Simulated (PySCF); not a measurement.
C$_{7}$H$_{8}$CuN, charge -1, doublet (typed; the unrestricted solution is spin-contaminated), at the geometry of the source list (the multiplicity is a formal guess); PySCF with M062X/STO-3G.

Here is a job for PySCF.
```python
from pyscf import gto, scf, dft

mol = gto.Mole()
mol.atom = '''
    Cu   -0.157000   -0.059400   -0.229700
    C    -2.087700   -0.647200   -0.994900
    C    -1.127100   -1.601800   -1.390600
    C    -0.173700   -0.950500   -2.200600
    C    -0.544900    0.406300   -2.306000
    C    -1.727800    0.593800   -1.561200
    H    -2.982700   -0.848100   -0.429000
    H    -1.161100   -2.657900   -1.178200
    H     0.648700   -1.422000   -2.713500
    H    -0.054800    1.149800   -2.913100
    H    -2.299800    1.505300   -1.501300
    C     2.203800    0.856200    3.288500
    N     1.445500    0.562900    2.160500
    C     0.811600    0.313300    1.216200
    H     2.130800    1.922600    3.509600
    H     3.247200    0.593900    3.105200
    H     1.829200    0.282900    4.138400
'''
mol.basis = 'sto-3g'
mol.charge = -1
mol.spin = 1
mol.verbose = 4
mol.build()

mf = dft.UKS(mol)
mf.xc = 'm062x'
mf.kernel()
```

Q: What does PySCF print? Leave out banner, timings and long lists.

A: 
```
PySCF version 2.14.0

[INPUT] verbose = 4
[INPUT] num. atoms = 17
[INPUT] num. electrons = 87
[INPUT] charge = -1
[INPUT] spin (= nelec alpha-beta = 2S) = 1
[INPUT] symmetry False subgroup None
[INPUT] Mole.unit = angstrom
[INPUT] Symbol           X                Y                Z      unit          X                Y                Z       unit  Magmom
[INPUT]  1 Cu    -0.157000000000  -0.059400000000  -0.229700000000 AA   -0.296687001557  -0.112249731799  -0.434070090813 Bohr   0.0
[INPUT]  2 C     -2.087700000000  -0.647200000000  -0.994900000000 AA   -3.945181230254  -1.223030747819  -1.880088521330 Bohr   0.0
[INPUT]  3 C     -1.127100000000  -1.601800000000  -1.390600000000 AA   -2.129910314997  -3.026963306328  -2.627853148820 Bohr   0.0
[INPUT]  4 C     -0.173700000000  -0.950500000000  -2.200600000000 AA   -0.328245427837  -1.796184681399  -4.158531309718 Bohr   0.0
[INPUT]  5 C     -0.544900000000   0.406300000000  -2.306000000000 AA   -1.029711765276   0.767795724411  -4.357708443247 Bohr   0.0
[INPUT]  6 C     -1.727800000000   0.593800000000  -1.561200000000 AA   -3.265068798024   1.122119372767  -2.950240425671 Bohr   0.0
[INPUT]  7 H     -2.982700000000  -0.848100000000  -0.429000000000 AA   -5.636486111740  -1.602676726244  -0.810692507438 Bohr   0.0
[INPUT]  8 H     -1.161100000000  -2.657900000000  -1.178200000000 AA   -2.194161003232  -5.022703066481  -2.226475319963 Bohr   0.0
[INPUT]  9 H      0.648700000000  -1.422000000000  -2.713500000000 AA    1.225865337005  -2.687190549132  -5.127771839007 Bohr   0.0
[INPUT] 10 H     -0.054800000000   1.149800000000  -2.913100000000 AA   -0.103556991626   2.172807098025  -5.504961173470 Bohr   0.0
[INPUT] 11 H     -2.299800000000   1.505300000000  -1.501300000000 AA   -4.345992141275   2.844604735308  -2.837045830810 Bohr   0.0
[INPUT] 12 C      2.203800000000   0.856200000000   3.288500000000 AA    4.164578433316   1.617983507853   6.214364360632 Bohr   0.0
[INPUT] 13 N      1.445500000000   0.562900000000   2.160500000000 AA    2.731599113059   1.063726835518   4.082753292123 Bohr   0.0
[INPUT] 14 C      0.811600000000   0.313300000000   1.216200000000 AA    1.533701722697   0.592051194826   2.298284912696 Bohr   0.0
[INPUT] 15 H      2.130800000000   1.922600000000   3.509600000000 AA    4.026628426223   3.633187447089   6.632182806774 Bohr   0.0
[INPUT] 16 H      3.247200000000   0.593900000000   3.105200000000 AA    6.136318671688   1.122308345379   5.867977561999 Bohr   0.0
[INPUT] 17 H      1.829200000000   0.282900000000   4.138400000000 AA    3.456687027054   0.534603520639   7.820442593900 Bohr   0.0

nuclear repulsion = 649.310695229048
number of shells = 40
number of NR pGTOs = 198
number of NR cGTOs = 66
basis = sto-3g
ecp = {}

******** <class 'pyscf.dft.uks.UKS'> ********
method = UKS
initial guess = minao
damping factor = 0
level_shift factor = 0
DIIS = <class 'pyscf.scf.diis.CDIIS'>
diis_start_cycle = 1
diis_space = 8
diis_damp = 0
SCF conv_tol = 1e-09
SCF conv_tol_grad = None
SCF max_cycles = 50
direct_scf = True
direct_scf_tol = 1e-13
number electrons alpha = 44  beta = 43
XC library pyscf.dft.libxc version 7.1.2
    S. Lehtola, C. Steigemann, M. J. T. Oliveira, and M. A. L. Marques,  SoftwareX 7, 1–5 (2018)
XC functionals = m062x
    Y. Zhao and D. G. Truhlar,  Theor. Chem. Acc. 120, 215 (2008)
    Y. Zhao and D. G. Truhlar,  Theor. Chem. Acc. 120, 215 (2008)
radial grids:
    Treutler-Ahlrichs [JCP 102, 346 (1995); DOI:10.1063/1.469408] (M4) radial grids

becke partition: Becke, JCP 88, 2547 (1988); DOI:10.1063/1.454033
pruning grids: <function nwchem_prune>
grids dens level: 3
symmetrized grids: False
atomic radii adjust function: <function treutler_atomic_radii_adjust>
small_rho_cutoff = 0
Set gradient conv threshold to 3.16228e-05
tot grids = 211832
init E= -1943.76819262398

cycle= 1 E= -1920.78228064787  delta_E=   23  |g|=  4.9  |ddm|= 6.45
cycle= 2 E= -1933.07795059323  delta_E= -12.3  |g|= 2.46  |ddm|= 7.21
cycle= 3 E= -1898.80537494625  delta_E= 34.3  |g|= 4.83  |ddm|= 11.5
cycle= 4 E= -1941.10499449388  delta_E= -42.3  |g|= 1.33  |ddm|= 8.48
cycle= 5 E= -1914.30481587398  delta_E= 26.8  |g|= 4.56  |ddm|= 7.34
cycle= 6 E= -1918.7577743798  delta_E= -4.45  |g|= 4.37  |ddm|= 5.09
cycle= 7 E= -1919.73777988073  delta_E= -0.98  |g|= 4.67  |ddm|= 0.411
cycle= 8 E= -1919.88061311727  delta_E= -0.143  |g|= 4.73  |ddm|= 0.0614
cycle= 9 E= -1920.30837658567  delta_E= -0.428  |g|= 4.84  |ddm|= 0.416
cycle= 10 E= -1920.05604602972  delta_E= 0.252  |g|= 4.79  |ddm|= 0.216

cycle= 11 E= -1942.15550654422  delta_E= -22.1  |g|= 1.59  |ddm|= 4.58
cycle= 12 E= -1936.26947878424  delta_E= 5.89  |g|= 4.57  |ddm|= 2.88

cycle= 13 E= -1940.66769213596  delta_E= -4.4  |g|=  1.6  |ddm|= 4.62
cycle= 14 E= -1942.68227395406  delta_E= -2.01  |g|= 1.43  |ddm|= 3.75
cycle= 15 E= -1940.41408336094  delta_E= 2.27  |g|= 2.93  |ddm|= 1.27
cycle= 16 E= -1940.80264651527  delta_E= -0.389  |g|= 2.79  |ddm|= 0.311
cycle= 17 E= -1939.50957211193  delta_E= 1.29  |g|= 3.41  |ddm|= 1.17
cycle= 18 E= -1939.68178311836  delta_E= -0.172  |g|= 3.39  |ddm|= 0.712
cycle= 19 E= -1940.78466910997  delta_E= -1.1  |g|= 2.76  |ddm|= 0.452
cycle= 20 E= -1940.964150378  delta_E= -0.179  |g|= 2.65  |ddm|= 0.331
cycle= 21 E= -1940.87026823393  delta_E= 0.0939  |g|= 2.68  |ddm|= 0.873

cycle= 22 E= -1943.20046375396  delta_E= -2.33  |g|= 0.741  |ddm|= 2.14
cycle= 23 E= -1943.4810953393  delta_E= -0.281  |g|= 0.294  |ddm|= 1.15
cycle= 24 E= -1943.53788259667  delta_E= -0.0568  |g|= 0.0669  |ddm|= 0.466
cycle= 25 E= -1943.55191199518  delta_E= -0.014  |g|= 0.0569  |ddm|= 0.236
cycle= 26 E= -1943.56065114489  delta_E= -0.00874  |g|= 0.0557  |ddm|= 0.148
cycle= 27 E= -1943.56769258459  delta_E= -0.00704  |g|= 0.055  |ddm|= 0.124
cycle= 28 E= -1943.58222373336  delta_E= -0.0145  |g|= 0.0508  |ddm|= 0.284
cycle= 29 E= -1943.59343254118  delta_E= -0.0112  |g|= 0.0456  |ddm|= 0.412
cycle= 30 E= -1943.59598054935  delta_E= -0.00255  |g|= 0.0336  |ddm|= 0.346
cycle= 31 E= -1943.59762594514  delta_E= -0.00165  |g|= 0.0266  |ddm|= 0.189
cycle= 32 E= -1943.59807677201  delta_E= -0.000451  |g|= 0.0202  |ddm|= 0.0436
cycle= 33 E= -1943.59839197795  delta_E= -0.000315  |g|= 0.0102  |ddm|= 0.0452
cycle= 34 E= -1943.59847771578  delta_E= -8.57e-05  |g|= 0.00433  |ddm|= 0.0421
cycle= 35 E= -1943.59853412922  delta_E= -5.64e-05  |g|= 0.00149  |ddm|= 0.0256
cycle= 36 E= -1943.59854353369  delta_E= -9.4e-06  |g|= 0.00147  |ddm|= 0.00734
cycle= 37 E= -1943.59855193458  delta_E= -8.4e-06  |g|= 0.00139  |ddm|= 0.00625
cycle= 38 E= -1943.59855864111  delta_E= -6.71e-06  |g|= 0.00139  |ddm|= 0.0044
cycle= 39 E= -1943.59855625741  delta_E= 2.38e-06  |g|= 0.00138  |ddm|= 0.00143
cycle= 40 E= -1943.59852757569  delta_E= 2.87e-05  |g|= 0.00122  |ddm|= 0.0184
cycle= 41 E= -1943.59849990162  delta_E= 2.77e-05  |g|= 0.000999  |ddm|= 0.0227
cycle= 42 E= -1943.59848370417  delta_E= 1.62e-05  |g|= 0.000834  |ddm|= 0.0203
cycle= 43 E= -1943.59847845713  delta_E= 5.25e-06  |g|= 0.000662  |ddm|= 0.0132
cycle= 44 E= -1943.59847844783  delta_E= 9.29e-09  |g|= 0.000554  |ddm|= 0.00892
cycle= 45 E= -1943.59847996454  delta_E= -1.52e-06  |g|= 0.00049  |ddm|= 0.00615
cycle= 46 E= -1943.5984818484  delta_E= -1.88e-06  |g|= 0.000433  |ddm|= 0.00632
cycle= 47 E= -1943.59848316975  delta_E= -1.32e-06  |g|= 0.000365  |ddm|= 0.00473
cycle= 48 E= -1943.59848475731  delta_E= -1.59e-06  |g|= 0.000294  |ddm|= 0.00578
cycle= 49 E= -1943.59848610309  delta_E= -1.35e-06  |g|= 0.000248  |ddm|= 0.00533
cycle= 50 E= -1943.59848681384  delta_E= -7.11e-07  |g|= 0.000214  |ddm|= 0.00304
SCF not converged.
SCF energy = -1943.59848681384 after 50 cycles  <S^2> = 1.6917309  2S+1 = 2.7869201
```

Convergence was not reached.
